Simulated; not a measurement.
Reactions of C$_{4}$H$_{6}$FN, SMILES `CNC#CCF`.

Computed with an electronic-structure code on PBE0-D4/def2-TZVP structures; ΔE is electronic, products minus reactants. CCSD(T)/CBS adds triple-zeta CCSD(T) − MP2 to the extrapolated MP2 energy (def2 sets, frozen cores). This one scheme is used for every species, atoms too. DFT in def2-TZVPP. No spin–orbit coupling; open shells (•) take unrestricted orbitals. Spin–orbit coupling would lower the free atoms: a little for C, F. def2 core potentials past Kr. Bonds to Te are less sure, by a few kJ/mol each and by 10 to 20 or more in all where they break to atoms, as the def2 sets lack core-valence functions. One conformer a species, not always the lowest.

| reaction | CCSD/CBS(def2) (kcal/mol) | ωB97X-V (kcal/mol) |
| --- | --- | --- |
| `CNC#CCF` → `C#CNC` + `[CH]F` | 89.7 | 92.6 |
| `CNC#CCF` → 4 C• + F• + 6 H• + N• | 1142.1 | 1168.2 |
| `CNC#CCF` + H₂Te → `FC[TeH]` + `C#CNC` | 4.5 | 6.5 |
| `CNC#CCF` + `C=C` → `C=CC#CCF` + CH₃NH₂ | -8.7 | -6.4 |
| `CNC#CCF` + H₂ → `C#CNC` + `CF` | -10.8 | -8.7 |
| `CNC#CCF` + `CF` → `FCC#CCF` + CH₃NH₂ | -4.2 | -2.3 |
| `CNC#CCF` + `C[SiH2]N` → `C[SiH2]NCF` + `C#CNC` | 2.5 | 2.3 |
| `CNC#CCF` + H₂ → `CC#CNC` + H–F | -27.6 | -23.3 |
| `CNC#CCF` + CH₄ → `CC#CNC` + `CF` | 2.7 | 3.8 |

Give the CCSD(T)/CBS values in the same order. (Best estimate.)

The calculation gave: 90.3, 1163.0, 4.0, -9.1, -9.7, -4.0, 2.4, -26.9, 3.1 kcal/mol.

Largest T1 diagnostic: 0.018, for `[CH]F`.

Wall-clock times of runs on species here (2 to 13 atoms): PBE0-D4/def2-TZVPP single point (16 runs), 0.05 to 3.6 s each; CCSD(T)/def2-TZVPP single point (16 runs), 0.1 s to 4.9 min each. They ran on 2 to 4 threads of various AMD EPYC, Arm Neoverse and Intel Xeon processors (where recorded). Some hosts were shared, so the times are rough. The program was a development build.
